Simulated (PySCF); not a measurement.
Species: Ru(C5H4Me)(CO)2H, C8H8O2Ru (singlet state).
SMILES: `[H][Ru+]1234(<-[C-]#[O+])(<-[C-]#[O+])<-[cH]5[cH]->1[cH]->2[c-]->3(C)[cH]->45`

The closed-shell ground state was solved at several levels (PySCF, density fitting, gas phase). Isolated species at its PBE0-D3(BJ)/def2-SVP geometry, gas phase. Atoms past krypton carry effective core potentials; spin–orbit coupling is left out.

```json
{"level": "PBE0/pcSseg-1 (def2-TZVP on Ru)", "basis functions": "250", "total energy (Eh)": "-554.5384", "HOMO (eV)": "-6.71", "LUMO (eV)": "-0.70", "gap (eV)": "6.01", "dipole (D)": "3.80"}
{"level": "KT2/pcSseg-1 (def2-TZVP on Ru)", "basis functions": "250", "total energy (Eh)": "-563.4131", "HOMO (eV)": "-5.71", "LUMO (eV)": "-1.73", "gap (eV)": "3.98", "dipole (D)": "4.00"}
```

(1) Estimate the row for B3LYP/def2-SVPD, a basis of 304 functions; the other rows only guide the guess.

(2) Over all these levels, which gives the widest orbital gap and which the narrowest?

(3) How far do the dipole and the HOMO energy spread over the levels?

Results:

(1) Total energy -554.8062 Eh, HOMO -6.53 eV, LUMO -1.00 eV, gap 5.53 eV, dipole 3.94 D.

(2) PBE0/pcSseg-1 (def2-TZVP on Ru) (global hybrid, 25 % exact exchange) has the widest, 6.01 eV, and KT2/pcSseg-1 (def2-TZVP on Ru) (GGA) the narrowest, 3.98 eV. The two share the basis. From the narrowest to the widest the HOMO moves by -1.00 eV and the LUMO by +1.03 eV.

(3) The dipole runs from 3.80 to 4.00 D (mean 3.91 D) and the HOMO from -6.71 to -5.71 eV.

Wall times with 19 atoms in the input: PBE0/pcSseg-1 Ru:def2-TZVP NMR shielding, 4.2 min; KT2/pcSseg-1 Ru:def2-TZVP NMR shielding, 4.6 min; TDDFT B3LYP/def2-SVPD, 6.1 min. They ran on one thread of Intel Xeon at 2.5 GHz. Each time covers all that its run computed. The hosts were shared with other jobs, which can slow a run.
